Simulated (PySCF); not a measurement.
Record of a relaxation.

W(H2S)(CO)5, C5H2O5SW (singlet state).
Bonds: W1–S2, W1–C5, W1–C7, W1–C9, W1–C11, W1–C13, C5–O6, C7–O8, C9–O10, C11–O12, C13–O14. Hydrogens: H3, H4 on S2.

Computed by this run: PySCF, PBE0-D3(BJ)/def2-SVP geometry optimisation, gas phase, def2 core potentials past Kr; density fitting, grid level 1; the optimiser is geomeTRIC in internal coordinates, started from a GFN2-xTB structure with every atom displaced at random (about 0.03 Å). 7 of its 8 geometries are shown. The frame can shift and turn from step to step; on so coarse a grid that alone can change the energy by a few meV, and forces under 0.02 eV/Å are noise.

Step 0: E = -28080.2556 eV, largest atomic force 5.443 eV/Å
```
atom  x, y, z in Å  |  force x, y, z in eV/Å
W1      0.192   -0.073   -0.243   -3.214   4.369   0.460
S2      0.092   -0.012    2.475    2.309   3.161  -0.938
H3     -0.895    0.924    2.606    0.232  -0.357   0.068
H4     -0.670   -0.982    2.621   -2.439  -2.942   0.581
C5      0.123   -0.014   -2.261    0.582  -0.321   4.074
O6      0.114    0.021   -3.379   -0.209   0.153  -3.745
C7      2.161   -0.004   -0.209    2.502  -0.601  -0.372
O8      3.315    0.020   -0.217   -0.575   0.192   0.136
C9     -1.870    0.024   -0.199   -0.270  -0.637  -0.430
O10    -3.013    0.002   -0.251   -0.135   0.264   0.196
C11     0.119    1.994   -0.205    1.075   1.522  -0.062
O12     0.176    3.143   -0.215   -0.460  -0.797   0.025
C13     0.049   -1.963   -0.264    1.210  -4.778   0.155
O14     0.087   -3.124   -0.218   -0.611   0.771  -0.148
```

Step 1: E = -28081.0161 eV, largest atomic force 1.215 eV/Å
```
atom  x, y, z in Å  |  force x, y, z in eV/Å
W1      0.140    0.002   -0.225   -0.272   0.211  -0.076
S2      0.099   -0.015    2.445    0.103  -0.062  -0.384
H3     -0.882    0.886    2.661   -0.078   0.017   0.115
H4     -0.727   -1.070    2.636   -0.022   0.044   0.116
C5      0.136    0.034   -2.220    0.052  -0.103   1.207
O6      0.131    0.061   -3.362   -0.020   0.025  -1.052
C7      2.231   -0.019   -0.245   -0.010   0.085   0.118
O8      3.381   -0.008   -0.258   -0.602  -0.050  -0.050
C9     -1.956    0.027   -0.221    0.735  -0.101  -0.113
O10    -3.100    0.017   -0.256   -0.073   0.048   0.049
C11     0.150    2.126   -0.250    0.162  -0.873   0.080
O12     0.172    3.270   -0.291   -0.065  -0.152  -0.008
C13     0.107   -2.100   -0.208    0.133  -0.298   0.125
O14     0.098   -3.255   -0.165   -0.042   1.208  -0.125
```

Step 2: E = -28081.1138 eV, largest atomic force 0.500 eV/Å
```
atom  x, y, z in Å  |  force x, y, z in eV/Å
W1      0.116    0.007   -0.234    0.194  -0.350   0.299
S2      0.139    0.024    2.408   -0.183  -0.257  -0.147
H3     -0.834    0.923    2.675   -0.027   0.032   0.077
H4     -0.682   -1.028    2.679    0.145   0.186   0.046
C5      0.117    0.013   -2.217    0.070   0.069  -0.075
O6      0.108    0.027   -3.367   -0.006  -0.024  -0.105
C7      2.183   -0.007   -0.208    0.072   0.060  -0.013
O8      3.328    0.004   -0.204   -0.068  -0.039  -0.023
C9     -1.934    0.010   -0.269    0.024   0.018  -0.005
O10    -3.079   -0.001   -0.314   -0.150   0.009   0.014
C11     0.155    2.063   -0.211   -0.076  -0.240  -0.132
O12     0.175    3.205   -0.229    0.024   0.303   0.042
C13     0.102   -2.070   -0.240   -0.045   0.044   0.075
O14     0.085   -3.216   -0.225    0.026   0.189  -0.053
```

Step 4: E = -28081.1306 eV, largest atomic force 0.147 eV/Å
```
atom  x, y, z in Å  |  force x, y, z in eV/Å
W1      0.117    0.003   -0.229   -0.066   0.080  -0.027
S2      0.126    0.005    2.397   -0.031   0.037  -0.073
H3     -0.832    0.908    2.719    0.033  -0.003   0.017
H4     -0.677   -1.033    2.723   -0.010  -0.038   0.030
C5      0.143    0.013   -2.225    0.021   0.002  -0.031
O6      0.150    0.022   -3.376    0.002  -0.006   0.102
C7      2.182   -0.012   -0.214   -0.060   0.008   0.013
O8      3.326   -0.017   -0.231    0.049  -0.005  -0.011
C9     -1.945    0.019   -0.264   -0.041  -0.025  -0.005
O10    -3.091    0.022   -0.302    0.098   0.012   0.009
C11     0.137    2.066   -0.229    0.013   0.127  -0.026
O12     0.149    3.213   -0.249   -0.007  -0.134   0.010
C13     0.103   -2.055   -0.236    0.000   0.093   0.008
O14     0.092   -3.199   -0.241    0.000  -0.146  -0.017
```

Step 5: E = -28081.1324 eV, largest atomic force 0.080 eV/Å
```
atom  x, y, z in Å  |  force x, y, z in eV/Å
W1      0.113    0.003   -0.229   -0.018   0.065   0.043
S2      0.125    0.007    2.389    0.003   0.021  -0.015
H3     -0.823    0.912    2.730    0.011   0.006   0.008
H4     -0.671   -1.031    2.736   -0.015  -0.031   0.016
C5      0.148    0.011   -2.220    0.008   0.001  -0.055
O6      0.161    0.017   -3.371    0.004  -0.003   0.015
C7      2.177   -0.009   -0.211    0.005  -0.010   0.005
O8      3.321   -0.016   -0.232    0.008   0.003  -0.003
C9     -1.946    0.017   -0.267   -0.025  -0.010   0.001
O10    -3.092    0.023   -0.304    0.020   0.005   0.003
C11     0.133    2.067   -0.230   -0.002   0.042  -0.014
O12     0.144    3.213   -0.249   -0.002  -0.066   0.002
C13     0.099   -2.056   -0.242    0.003  -0.022   0.002
O14     0.089   -3.202   -0.257    0.000  -0.001  -0.008
```

Step 6: E = -28081.1329 eV, largest atomic force 0.042 eV/Å
```
atom  x, y, z in Å  |  force x, y, z in eV/Å
W1      0.110    0.005   -0.228   -0.001   0.007   0.001
S2      0.127    0.006    2.387    0.006  -0.001   0.001
H3     -0.811    0.914    2.744    0.000   0.005   0.000
H4     -0.665   -1.031    2.748   -0.006  -0.006  -0.001
C5      0.151    0.011   -2.223    0.004  -0.001  -0.003
O6      0.169    0.016   -3.373    0.003   0.000   0.007
C7      2.174   -0.011   -0.206    0.012   0.001  -0.009
O8      3.319   -0.021   -0.227   -0.009   0.002   0.004
C9     -1.949    0.019   -0.271    0.007  -0.001   0.008
O10    -3.095    0.028   -0.307   -0.015  -0.001  -0.001
C11     0.127    2.067   -0.234    0.001  -0.025   0.001
O12     0.135    3.212   -0.254   -0.001   0.027  -0.004
C13     0.098   -2.056   -0.246   -0.004  -0.042  -0.002
O14     0.090   -3.202   -0.267    0.001   0.034  -0.003
```

Step 7: E = -28081.1329 eV, largest atomic force under 0.02 eV/Å
```
atom  x, y, z in Å  |  force x, y, z in eV/Å
W1      0.110    0.004   -0.228    0.004   0.003  -0.006
S2      0.125    0.005    2.388    0.006  -0.007   0.005
H3     -0.811    0.915    2.746    0.000   0.001  -0.002
H4     -0.668   -1.031    2.749   -0.002   0.004  -0.003
C5      0.154    0.011   -2.222   -0.006  -0.002   0.007
O6      0.175    0.015   -3.372    0.004   0.000  -0.004
C7      2.174   -0.009   -0.208   -0.001  -0.005   0.003
O8      3.319   -0.018   -0.230   -0.003   0.003   0.002
C9     -1.950    0.018   -0.268    0.006   0.003   0.003
O10    -3.096    0.027   -0.303   -0.005  -0.002   0.000
C11     0.127    2.066   -0.235   -0.005  -0.015   0.003
O12     0.137    3.211   -0.257    0.001   0.017  -0.004
C13     0.097   -2.057   -0.247    0.001  -0.009   0.001
O14     0.088   -3.202   -0.271    0.000   0.009  -0.003
```

Question: Summarise the path.

Answer: The energy falls by 84.65 kJ/mol from step 0 to step 7; nine tenths of that is first reached at step 2. It falls at every step. The largest force goes from 5.443 to under 0.02 eV/Å. Among the bonds W1–C13 changes most, from 1.896 to 2.062 Å; the atoms move by 0.097 Å rms after alignment.

Question: Follow the three bonds and two angles with the largest change from start to end.

Answer: 
```
step  E above end (kJ/mol)  largest force (eV/Å)  W1–C13 (Å)  S2–H4 (Å)  W1–S2 (Å)  W1–S2–H4 (°)  W1–S2–H3 (°)
   0                 84.65                 5.443       1.896      1.243      2.721          97.0          97.9
   1                 11.27                 1.215       2.102      1.353      2.670          99.0          99.6
   2                  1.84                 0.500       2.077      1.362      2.642         100.9         101.3
   3                  0.84                 0.168       2.062      1.357      2.635         102.6         102.5
   4                  0.22                 0.147       2.058      1.352      2.625         103.8         103.6
   5                  0.05                 0.080       2.060      1.353      2.617         104.7         104.5
   6                  0.01                 0.042       2.061      1.354      2.616         105.2         105.0
   7                  0.00            under 0.02       2.062      1.354      2.616         105.2         105.1
```

The cost below is that of the whole optimisation. The run took 8.7 min on an AMD EPYC with one thread, no GPU, shared host with 64 logical CPUs at a one-minute load of 57, and the process peaked at 0.97 GiB of memory.
